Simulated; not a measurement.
Reactions of C$_{3}$H$_{7}$FGe (`CC(F)=[CH][GeH3]`).

Program: an electronic-structure code. Geometries: PBE0-D4/def2-TZVP. ΔE: electronic, gas phase. CCSD(T)/CBS adds triple-zeta CCSD(T) − MP2 to the extrapolated MP2 energy (def2 sets, frozen cores). This one scheme is used for every species. Double bonds are as drawn, so ΔE can hold a change between cis and trans. For Ge outer-core shells are correlated without core-valence functions, which leaves a few kJ/mol of doubt a bond. Scalar relativity is left out up to krypton. Each species was taken in one conformer, which may not be the lowest.

Q: Order these by ΔE at CCSD(T)/CBS, lowest first. (An estimate is asked.)
A. `C/C(F)=[CH]/[GeH3]` → `[F][GeH]1[CH2]C[CH2]1`
B. `C/C(F)=[CH]/[GeH3]` + `BCC[SiH2]C` → `C[SiH2][CH2][GeH3]` + `BC/C=C(/C)F`
C. `C/C(F)=[CH]/[GeH3]` + `BNC` → `B[N](C)[GeH3]` + `C=C(C)F`
D. `C/C(F)=[CH]/[GeH3]` + NH₃ → `C/C(F)=C/N` + GeH₄
E. `C/C(F)=[CH]/[GeH3]` + `CO[SiH](O)F` → `O[SiH](F)[O][GeH3]` + `C/C=C(/C)F`
F. `C/C(F)=[CH]/[GeH3]` + `[CH3][Ge]([OH])([F])[Cl]` → `[OH][Ge]([F])([Cl])[GeH3]` + `C/C=C(/C)F`

A: A (-31.9 kcal/mol), E (-26.4 kcal/mol), B (-6.7 kcal/mol), C (-1.3 kcal/mol), F (+1.0 kcal/mol), D (+12.7 kcal/mol).

Largest T1 diagnostic: 0.013, for `B[N](C)[GeH3]`.

Wall-clock times of runs on species here: PBE0-D4/def2-TZVP vibrational analysis (11 runs), 7.5 s to 3.8 min each. They ran on 2 to 4 threads of various AMD EPYC, Arm Neoverse and Intel Xeon processors (where recorded), plus one NVIDIA H100 GPU for 3 of the runs. Some shared hosts and GPUs; development build.
